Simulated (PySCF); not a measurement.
Polarisability and C₆ of Ds⁹⁵⁺ (darmstadtium, charge +95)

[Ne] 3s2 3p3, high-spin 4S determinant. All numbers are calculated (PySCF 2.14, the spin-free X2C one-electron Hamiltonian (Gaussian nucleus), in an uncontracted even-tempered set (16 s from 41 bohr⁻², ratio 2.5; 13 p from 54 bohr⁻², ratio 2.5; 4 d from 200 bohr⁻², ratio 2.7; 4 f from 300 bohr⁻², ratio 2.7)). Coupled (time-dependent) response in atomic units; α is the mean over directions.

```json
{"method": "UHF", "mean α (bohr³)": "0.0001850", "C₆ (like pair)": "2.696e-06", "S(−4)": "2.193e-08"}
{"method": "PBE0", "mean α (bohr³)": "0.0001844", "C₆ (like pair)": "2.684e-06", "S(−4)": "2.178e-08"}
```

S(−4) is the Cauchy moment in α(ω) = α(0) + S(−4) ω² + …

α(iu) at PBE0:

```csv
u (hartree),α(iu) (bohr³)
0,0.0001844
10.0,0.0001823
20.0,0.0001761
40.0,0.0001556
60.0,0.0001312
80.0,0.0001086
100,9.007e-05
150,5.960e-05
200,4.319e-05
300,2.753e-05
500,1.612e-05
```

A single London oscillator, α(iu) = α/(1 + u²/ω²), gives C₆ = (3/4) ω α². Matching the computed C₆ needs ω = 4 × 2.684e-06 / (3 × 0.0001844²) = 105 hartree.

For an ion, C₆ is the dispersion term alone; charge-induced terms of lower order in 1/R come first.

Spin-orbit coupling, which splits the p, d and f shells strongly at this Z, is absent. Spin-orbit coupling is strong in this species (close to jj coupling), so the high-spin LS determinant is a model state, not a physical level.

Of two timed runs behind this, the shorter took 9.2 s of wall time and the longer 11 s, on one thread of Arm Neoverse N1. The hosts were shared with other jobs, which can slow a run. Work shared with other runs, such as the integrals, isn't counted.
